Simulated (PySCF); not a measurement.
CH8BP, neutral, multiplicity 1. Atoms are numbered in the order given.

```xyz
11

B      0.7691     0.6610     0.0000
H      1.4495     0.5640    -1.0147
H      1.4495     0.5640     1.0147
C     -0.3534     1.8237     0.0000
H      0.1598     2.8010     0.0000
H     -1.0060     1.8151    -0.8909
H     -1.0060     1.8151     0.8909
P     -0.1066    -1.1105     0.0000
H     -0.9605    -1.4546     1.0800
H     -0.9605    -1.4546    -1.0800
H      0.7482    -2.2394     0.0000
```

Geometry optimised at B3LYP-D3(BJ)/def2-SVP.

The numbers are results of HF/pcSseg-1 (PySCF), not measurements.

GIAO shieldings, no solvent; atoms alike by connectivity are averaged. δ = σ(ref) − σ: ¹¹B against BF3 (σ = 102.7 ppm); ¹H against TMS (σ = 31.99 ppm); ¹³C against TMS (σ = 192.6 ppm); ³¹P against PH3 (σ = 598.4 ppm), references at their B3LYP-D3(BJ)/def2-TZVP geometries, non-relativistic.

Computed chemical shifts:
```csv
nucleus,atoms,count,δ (ppm)
¹¹B,B1,1,-41.4
¹H,"H9, H10, H11",3,4.06
¹H,"H2, H3",2,1.84
¹H,"H5, H6, H7",3,0.36
¹³C,C4,1,-0.2
³¹P,P8,1,116.4
```
